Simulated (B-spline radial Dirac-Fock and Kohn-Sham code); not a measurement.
## Relativistic shifts of the levels of Pu¹⁶⁺

System: plutonium as Pu¹⁶⁺ in the configuration [Xe] 4f14 5d10.

Both columns are ΔSCF binding energies of the configuration average from a radial atomic solver: non-relativistic Hartree-Fock with a point nucleus, and Dirac-Fock with a finite nucleus and the Coulomb interaction alone, averaged over the two j levels with weights 2j+1.

```tsv
shell	Hartree-Fock (eV)	Dirac-Fock (eV)	shift (eV)	shift (%)
1s	105959.0	122885.4	+16926.47	+15.97
2s	18842.6	23533.5	+4690.89	+24.90
2p	18226.5	19847.5	+1620.94	+8.89
3s	5060.3	6273.2	+1212.94	+23.97
3p	4758.5	5226.1	+467.60	+9.83
3d	4200.8	4173.0	-27.88	-0.66
4s	1541.7	1876.7	+334.97	+21.73
4p	1400.4	1525.1	+124.71	+8.91
4d	1138.5	1129.1	-9.40	-0.83
4f	773.2	734.5	-38.72	-5.01
5s	563.6	651.3	+87.67	+15.56
5p	504.3	534.7	+30.35	+6.02
5d	397.1	393.8	-3.30	-0.83
```

Relativity binds 1s, 2s, 2p, 3s, 3p, 4s, 4p, 5s, 5p more strongly, among those listed most of all 2s in relative terms, and 3d, 4d, 4f, 5d more weakly, because the contracted s and p shells screen the nucleus better.

Values without a named source are computed, but for edge energies of neutral atoms, which are taken from tables.
